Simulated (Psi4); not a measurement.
fluorine atom (F), doublet.

The Psi4 input:
```
memory 2 GB

molecule mol {
0 2
  F     0.000000    0.000000    0.000000
}

set basis cc-pvdz
set reference uks

energy('bhhlyp')
print_variables()
```

Predict the number of basis functions from BHHLYP/cc-pVDZ.

14

Estimate the total energy that BHHLYP/cc-pVDZ returns for this input.

-99.704780 Ha

These values belong to the state on which the SCF converged, which isn't shown to be the lowest.
